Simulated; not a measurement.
The cluster Ta2C2. Charge 0, multiplicity 1. Geometry PBE-D4/def2-TZVP; atoms count from 1.

```tsv
atom	x (Å)	y (Å)	z (Å)
Ta1	-0.393	2.148	-1.212
Ta2	0.395	-2.152	1.205
C3	-0.109	0.591	-0.327
C4	0.107	-0.587	0.335
```

In the def2 sets Ta takes a core potential; there is no spin–orbit coupling. The restricted singlet is unstable towards broken spin symmetry at other levels; at PBE0-D4/def2-TZVP this wasn't settled. No other spin state of charge 0 was run. The geometry of the singlet was relaxed on an unsound state (restricted singlet, unstable towards broken spin symmetry at other levels and untested here). Another isomer (triplet) lies 3.31 eV lower at PBE0-D4/def2-TZVP; other spin states weren't run for this one.

Q: Estimate the Mulliken populations from the PBE0/def2-TZVP orbitals of the program.

A: 
| atom | charge (e) | d electrons |
| --- | --- | --- |
| Ta1 | 0.13 | 3.03 |
| Ta2 | 0.13 | 3.03 |
| C3 | -0.13 | – |
| C4 | -0.13 | – |
Mulliken values and Mayer orders depend strongly on the basis.

Q: And the Mayer bond orders between bonded heavy atoms (over 0.3)?

A: Ta1–C3 2.37 (1.81 Å); Ta2–C4 2.37 (1.81 Å); C3–C4 1.46 (1.37 Å). Values over 0.3 also appear between atoms too far apart for a bond (Ta1–Ta2 0.43 at 5.00 Å); they arise where an orbital or an unpaired electron spreads over both atoms.
